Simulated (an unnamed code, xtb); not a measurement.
## Isomers of C4H6B2Cl2 in order of energy

5 gas-phase structures of C4H6B2Cl2, from a drawn sample of its isomers (lower ones may exist). Each was relaxed with GFN2-xTB; where two conformers were screened, the lower at r2SCAN-D4/def2-SVP is listed:

A. `B[C@@H]1C=C(B(Cl)Cl)C1`, a singlet
B. `B[C@H](C=C=C)B(Cl)Cl`, a singlet
C. `BCC(=C=C)B(Cl)Cl`, a singlet
D. `B/C=C(\C=C)B(Cl)Cl`, a singlet
E. `BC#C[C@H](C)B(Cl)Cl`, a singlet

Estimate their order in r2SCAN-D4/def2-SVP energy at these geometries, lowest first.

Calculated order at r2SCAN-D4/def2-SVP: D (0.0), E (3.6), A (4.1), C (5.3), B (11.4) kcal/mol. Less than 1 kcal/mol parts E and A, so the order within that pair means little.

Energies above the lowest of each column, in kcal/mol; the last columns are at B3LYP/def2-SVP geometries (a dash: not run or not comparable):

| structure | GFN2-xTB | HF/STO-3G | r2SCAN-D4/def2-SVP | B3LYP/def2-SVP | CCSD(T)/def2-SVP + ΔMP2/def2-TZVPP |
| --- | --- | --- | --- | --- | --- |
| D | 7.6 | 18.2 | 0.0 | 0.0 | 0.0 |
| E | 5.3 | 5.8 | 3.6 | 5.1 | 4.6 |
| A | 0.0 | 0.0 | 4.1 | 8.2 | 8.5 |
| C | 12.4 | 25.3 | 5.3 | 9.6 | 9.3 |
| B | 17.0 | 31.0 | 11.4 | 13.7 | – |

CCSD(T)/def2-SVP + ΔMP2/def2-TZVPP puts D lowest of those it was run on; GFN2-xTB picks A, HF/STO-3G picks A. Flexible structures stand in one conformer each, not always the lowest. Frequencies (GFN2-xTB) were run for A, C, D, E alone. ΔMP2 is the change of the MP2 energy from the smaller to the larger basis.

Over these structures GFN2-xTB departs from r2SCAN-D4/def2-SVP by 3.8 kcal/mol on average once a common shift is removed. The r2SCAN-D4/def2-SVP energy: about 2.2 s on a shared host (unnamed code, xtb 6.7.1).

Hardware used for the timed runs behind this: 4 threads of Arm Neoverse V1. The machines were shared with other jobs. The unnamed code was a development build.
